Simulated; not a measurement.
`C#C[SiH2]C=O` + `[OH][Zn][CH2]Cl` → `O=C[SiH2][Zn][OH]` + `C#CCCl`  (formal exchange of groups at the Si–C bond)

Program: an electronic-structure code. Geometries: PBE0-D4/def2-TZVP. ΔE: electronic, gas phase. CBS: MP2 limit from def2 TZ/QZ plus the TZ coupled-cluster correction, frozen cores. Scalar relativity is left out up to krypton. Each species was taken in one conformer, which may not be the lowest.

```json
{"species": "`C#C[SiH2]C=O`", "HF/def2-TZVPP energy (Eh)": "-479.73720"}
{"species": "`[OH][Zn][CH2]Cl`", "HF/def2-TZVPP energy (Eh)": "-2351.84497"}
{"species": "`O=C[SiH2][Zn][OH]`", "HF/def2-TZVPP energy (Eh)": "-2256.74573"}
{"species": "`C#CCCl`", "HF/def2-TZVPP energy (Eh)": "-574.83364"}
```

Problem. Work out ΔE.

Solution. ΔE = (-2256.74573) + (-574.83364) − (-479.73720) − (-2351.84497) = 0.00280 Eh = +7.4 kJ/mol. CCSD(T)/CBS gives +11.4 kJ/mol.

Largest T1 diagnostic among the species: 0.017.

In def2-TZVPP, CCSD(T) changes the Hartree–Fock value by +4.1 kJ/mol (the triples alone add +0.6 kJ/mol) and MP2 by +9.9 kJ/mol.

Wall-clock times of runs on species here: PBE0-D4/def2-TZVP vibrational analysis (3 runs), 43 s to 3.2 min each. They ran on 2 threads of various Arm Neoverse and Intel Xeon processors. Shared hosts; development build.
